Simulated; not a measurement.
Dispersion coefficients C6 (hartree bohr^6) between ground-configuration atoms and ions, from the Casimir-Polder integral (3/pi) of alpha_A(iw) alpha_B(iw). Method: scalar-relativistic Kohn-Sham, LDA (Slater exchange, Perdew-Wang correlation), spin-polarised, spherical densities, finite nucleus; open shells are filled with parallel spins first (spin-orbit coupling, left out, can overturn this in heavy ions); Fermi nuclear charge, rms radius of each element as measured or else 0.836 A^(1/3) + 0.57 fm; computed with a radial shooting solver on a logarithmic mesh with Libxc functionals. Response by self-consistent Sternheimer equations with the Hartree and adiabatic LDA kernel, the relativistic mass of each level held fixed and spin-orbit coupling left out. For heavy and open-shell atoms this level of theory can miss by tens of per cent.

C6       P    Ag+     Xe     Ni     Hs     Os      I    Tb+
P    208.3
Ag+  107.2  64.57
Xe   249.1  137.0  306.5
Ni   263.6  130.5  308.6  343.8
Hs   343.8  184.3  417.3  433.9  574.5
Os   344.9  178.3  411.7  442.1  572.3  576.2
I    276.4  148.4  336.4  345.7  460.8  457.6  370.8
Tb+  321.6  158.3  374.0  428.2  531.9  546.1  420.5  544.5

Static polarisabilities (bohr^3): P ([Ne] 3s2 3p3) 27.95, Ag+ ([Kr] 4d10) 10.74, Xe ([Xe]) 28.73, Ni ([Ar] 3d8 4s2) 43.91, Hs ([Rn] 5f14 6d6 7s2) 45.79, Os ([Xe] 4f14 5d6 6s2) 51.37, I ([Kr] 4d10 5s2 5p5) 34.12, Tb+ ([Xe] 4f9 6s1) 65.80. The combination rule 2 Ca Cb / ((alpha_b/alpha_a) Ca + (alpha_a/alpha_b) Cb) gives 460.2 for I-Hs, against 460.8 from the integral.

Cost: 8 timed runs behind this took 0.65 to 3.2 s of wall time each (median 1.4 s), on one thread (processor not recorded).
